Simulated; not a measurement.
The numbers below are computed, except where a source is named.
All-electron atom: the protactinium ion Pa+ in [Rn] 5f2 7s2.

Level of theory: non-relativistic Kohn-Sham, PBE, spin-polarised, spherical densities, point nucleus; open shells are filled with parallel spins first (spin-orbit coupling, left out, can overturn this in heavy ions); relativity is left out, which matters for an element this heavy (a radial shooting solver on a logarithmic mesh with Libxc functionals).

Energy parts (eV):
total: -680581.90
kinetic: 680443.47
electron-nucleus: -1613833.31
Hartree: 264432.81
exchange-correlation: -11624.87

Orbitals (lengths in bohr, moments of r in powers of bohr; <r^-3> diverges for s and p1/2):
\begin{tabular}{lrrrrrr}
orbital & occ. & eigenvalue (eV) & <r^-3> & <r> & <1/r> & <r^4> \\ \hline
1s down & 1 & -98200.53 & - & 0.01662 & 90.44 & 3.426e-07 \\
1s up & 1 & -98200.53 & - & 0.01662 & 90.44 & 3.426e-07 \\
2s up & 1 & -16992.11 & - & 0.06959 & 21.43 & 0.00005373 \\
2s down & 1 & -16992.10 & - & 0.06959 & 21.43 & 0.00005373 \\
2p up & 3 & -16432.63 & 27190 & 0.05869 & 21.48 & 0.00003333 \\
2p down & 3 & -16432.63 & 27190 & 0.05869 & 21.48 & 0.00003333 \\
3s up & 1 & -4267.345 & - & 0.1734 & 8.428 & 0.001736 \\
3s down & 1 & -4267.103 & - & 0.1734 & 8.428 & 0.001736 \\
3p up & 3 & -3994.554 & 6135 & 0.1645 & 8.392 & 0.001508 \\
3p down & 3 & -3994.333 & 6136 & 0.1645 & 8.392 & 0.001508 \\
3d up & 5 & -3485.033 & 1115 & 0.1426 & 8.342 & 0.0009658 \\
3d down & 5 & -3484.874 & 1115 & 0.1426 & 8.342 & 0.0009657 \\
4s up & 1 & -1072.188 & - & 0.3710 & 3.805 & 0.03399 \\
4s down & 1 & -1072.099 & - & 0.3710 & 3.805 & 0.03398 \\
4p up & 3 & -946.9569 & 1571 & 0.3707 & 3.728 & 0.03510 \\
4p down & 3 & -946.8617 & 1571 & 0.3707 & 3.728 & 0.03509 \\
4d up & 5 & -713.7466 & 261.1 & 0.3676 & 3.574 & 0.03689 \\
4d down & 5 & -713.6301 & 261.1 & 0.3676 & 3.574 & 0.03687 \\
4f up & 7 & -391.4394 & 66.39 & 0.3561 & 3.331 & 0.03898 \\
4f down & 7 & -391.2499 & 66.38 & 0.3560 & 3.331 & 0.03893 \\
5s up & 1 & -238.8076 & - & 0.7714 & 1.751 & 0.6167 \\
5s down & 1 & -237.8791 & - & 0.7705 & 1.754 & 0.6138 \\
5p up & 3 & -190.9970 & 365.6 & 0.8060 & 1.661 & 0.7551 \\
5p down & 3 & -189.9937 & 367.2 & 0.8049 & 1.664 & 0.7513 \\
5d up & 5 & -107.9356 & 49.98 & 0.9021 & 1.458 & 1.281 \\
5d down & 5 & -106.7791 & 50.26 & 0.9007 & 1.461 & 1.276 \\
6s up & 1 & -42.9883 & - & 1.707 & 0.7552 & 15.02 \\
6s down & 1 & -42.0412 & - & 1.717 & 0.7496 & 15.42 \\
6p up & 3 & -29.5219 & 60.96 & 1.909 & 0.6711 & 24.50 \\
6p down & 3 & -28.7545 & 59.27 & 1.924 & 0.6644 & 25.42 \\
5f up & 2 & -16.7528 & 6.066 & 1.348 & 0.9758 & 9.547 \\
5f down & 0 & -15.5608 & 6.005 & 1.363 & 0.9692 & 10.36 \\
7s up & 1 & -8.7581 & - & 4.176 & 0.2973 & 536.9 \\
7s down & 1 & -8.6456 & - & 4.214 & 0.2945 & 556.2 \\
\end{tabular}

The highest occupied level is 7s down at -8.646 eV. The configuration is held as typed, so some empty levels lie below it. Spin moment in Bohr magnetons: 2. Summed over all electrons, <r^2> = 95.04 bohr^2, which gives a Langevin (diamagnetic) susceptibility term of -75.3 x 10^-6 cm^3/mol. Virial ratio -V/T = 2.00020. The electron density at the nucleus is 5.437e+05 e/bohr^3. The spin density at the nucleus is 0.150 e/bohr^3 (1s 0.002, 2s -0.079, 3s -0.256, 4s 0.125, 5s -1.510, 6s 1.588, 7s 0.279). The density falls to 0.001 e/bohr^3 at r = 5.31 bohr. For comparison, the ionisation energy in NIST's Atomic Spectra Database is 11.9 eV (semi-empirical). In exact Kohn-Sham theory the highest level is minus the ionisation energy, but local and semilocal functionals leave it too shallow, through self-interaction and a potential that decays too fast; potentials with the right tail come closer.

The calculation behind this took 0.29 s (wall time) on one thread (processor not recorded).
